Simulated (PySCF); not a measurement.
This PySCF input asks for the NMR shieldings of C2H11AsBN; the geometry comes from GFN2-xTB.

```python
import basis_set_exchange as bse
import numpy as np
from pyscf import gto, dft
from pyscf.prop import nmr

atoms = """
C    -2.155342    0.174149    0.009104
C    -0.919102   -0.720284    0.042780
N     0.109050   -0.230058   -0.844449
B     0.699166   -0.879586   -1.904207
As    1.644528    1.273929    1.742310
H    -2.927225   -0.221396    0.664113
H    -1.900420    1.180447    0.340992
H    -2.549938    0.230780   -1.002975
H    -1.179290   -1.735030   -0.263093
H    -0.533099   -0.758638    1.075560
H     0.345283    0.735238   -0.639685
H     1.506622   -0.310956   -2.535031
H     0.381155   -1.980631   -2.149954
H     2.221057   -0.101940    1.710765
H     2.605600    1.646505    2.824752
H     2.644358    1.706415    0.720058
"""
names = dict.fromkeys(["C", "N", "B", "As", "H"], "pcSseg-1")
basis = {el: gto.basis.parse(bse.get_basis(n, elements=[el], fmt="nwchem")) for el, n in names.items()}
mol = gto.M(atom=atoms, basis=basis, charge=0, verbose=0)
mf = dft.RKS(mol, xc="PBE0")
mf.grids.level = 2
mf.grids.alignment = dft.numint.BLKSIZE   # the property module wants whole blocks of grid points
mf.conv_tol = 1e-9
mf.kernel()

calc = nmr.RKS(mf)   # GIAO
C = mf.mo_coeff
Co = C[:, mf.mo_occ > 0]
resp = mf.gen_response(singlet=True, hermi=2)
def vind(x):   # induced exchange potential for any number of trial vectors
    d = np.einsum("pi,xij,qj->xpq", C, 2 * x.reshape(-1, C.shape[1], Co.shape[1]), Co, optimize=True)
    return np.einsum("xpq,pi,qj->xij", resp(d - d.transpose(0, 2, 1)), C, Co, optimize=True).ravel()
mo1, _ = nmr.rhf.solve_mo1(calc, with_cphf=vind)
sigma = calc.kernel(mo1)
for i, s in enumerate(sigma):   # ppm
    w = np.linalg.eigvalsh((s + s.T) / 2)
    print("%2d %-2s iso %8.1f  s11 %8.1f  s22 %8.1f  s33 %8.1f" % (i, mol.atom_pure_symbol(i), w.mean(), *w))
```

Problem. What are the results?

Solution. 
```
 0 C  iso    165.6  s11    148.5  s22    162.0  s33    186.2
 1 C  iso    137.7  s11    119.0  s22    126.4  s33    167.7
 2 N  iso    104.4  s11    -21.6  s22    134.6  s33    200.2
 3 B  iso     65.2  s11     30.4  s22     46.5  s33    118.7
 4 As iso   1973.5  s11   1873.1  s22   2005.7  s33   2041.6
 5 H  iso     30.6  s11     26.7  s22     27.2  s33     37.8
 6 H  iso     30.4  s11     26.1  s22     30.5  s33     34.6
 7 H  iso     30.6  s11     27.1  s22     28.3  s33     36.3
 8 H  iso     28.5  s11     24.6  s22     27.9  s33     32.9
 9 H  iso     28.0  s11     23.7  s22     28.6  s33     31.7
10 H  iso     26.9  s11     22.8  s22     26.1  s33     31.9
11 H  iso     27.2  s11     24.8  s22     27.0  s33     29.9
12 H  iso     27.1  s11     24.5  s22     27.3  s33     29.4
13 H  iso     29.6  s11     22.2  s22     25.0  s33     41.6
14 H  iso     29.5  s11     22.2  s22     23.1  s33     43.4
15 H  iso     29.5  s11     21.9  s22     24.6  s33     42.1
```

These numbers come from an equivalent density-fitted implementation of the same equations, which agrees with the script to about 0.01 ppm for H and up to a few tenths of a ppm for heavy atoms, so last digits may differ.

Relativistic effects, spin–orbit coupling among them, are left out; they matter for As and for the light atoms bonded to it.

Size and cost of the density-fitted run: 164 basis functions, 38 s wall time on 1 thread of an Arm Neoverse N1, shared host; peak memory 0.69 GiB.
